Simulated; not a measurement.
Computed with an electronic-structure code on PBE0-D4/def2-TZVP structures; ΔE is electronic, products minus reactants. CCSD(T)/CBS adds triple-zeta CCSD(T) − MP2 to the extrapolated MP2 energy (def2 sets, frozen cores). This one scheme is used for every species. Functionals use def2-TZVPP. B3LYP here is the variant with VWN-RPA as its local correlation; programs differ in this. Each species was taken in one conformer, which may not be the lowest.

`[CH3][Al]([OH])[SiH2]O` + NH₃ → `[CH3][Al]([NH2])[OH]` + `O[SiH3]`  (cleavage of the Al–Si bond)

CCSD(T)/CBS gives -24.6 kcal/mol.

Question: Another level gave -21.1 kcal/mol. Which?
A. PBE0/def2-TZVPP
B. r2SCAN-D4/def2-TZVPP
C. B3LYP/def2-TZVPP
D. B2PLYP/def2-TZVPP

Answer: A. PBE0 -21.1, B2PLYP -25.7, B3LYP -24.7, r2SCAN-D4 -23.7 kcal/mol.

Largest T1 diagnostic among the species: 0.012.

In def2-TZVPP, CCSD(T) changes the Hartree–Fock value by +4.0 kcal/mol (the triples alone add +0.7 kcal/mol) and MP2 changes it by +1.7 kcal/mol. From PBE to PBE0 (25 % exact exchange), in def2-TZVPP and without D4, ΔE moves by −1.8 kcal/mol.

CCSD(T)/CBS has its own doubt, a few kJ/mol and more with outer-core shells, so smaller differences from it don't rank the levels.

Wall-clock times of runs on species here (4 to 12 atoms): PBE0-D4/def2-TZVPP single point (4 runs), 0.46 to 3.4 s each; CCSD(T)/def2-TZVPP single point (4 runs), 1.6 s to 2.3 min each. They ran on 2 to 4 threads of AMD EPYC 7R13 or Intel Xeon Platinum 8375C (where recorded). Some hosts were shared, so the times are rough. The program was a development build.
